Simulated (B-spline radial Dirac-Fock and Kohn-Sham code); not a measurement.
# The free rutherfordium atom: differential elastic cross section for electrons at 521 eV

Model: relativistic (Dirac) partial waves in the static field of the Dirac-Fock atom with Furness-McCarthy exchange, without polarisation or absorption potentials. Program: a radial B-spline solver.

```
θ (°)  dσ/dΩ (a₀²/sr)  Sherman function
    0             174             0.000
   10            23.5            -0.006
   20            4.01             0.038
   30            2.21             0.075
   40           0.341             0.024
   50           0.295            -0.184
   60           0.973             0.022
   70           0.677             0.118
   80          0.0677             0.378
   90           0.171            -0.450
  100           0.479            -0.250
  110           0.292            -0.269
  120          0.0196            -0.418
  130           0.120             0.293
  140           0.200             0.174
  150          0.0262             0.274
  160           0.191            -0.100
  170           0.936            -0.023
  180            1.40             0.000
```

The total elastic cross section is 14.5 a₀², the first transport cross section 3.65 a₀² and the second, weighted with (3/2) sin²θ, 5.01 a₀². The mean deflection is ⟨1 − cos θ⟩ = 0.252, and 10 % of the collisions scatter beyond 90°.

On this grid of angles the cross section has minima near 50°, 80°, 120°, 150°, from interference among the few low partial waves with large phase shifts.

Values without a named source are computed, but for edge energies of neutral atoms, which are taken from tables.
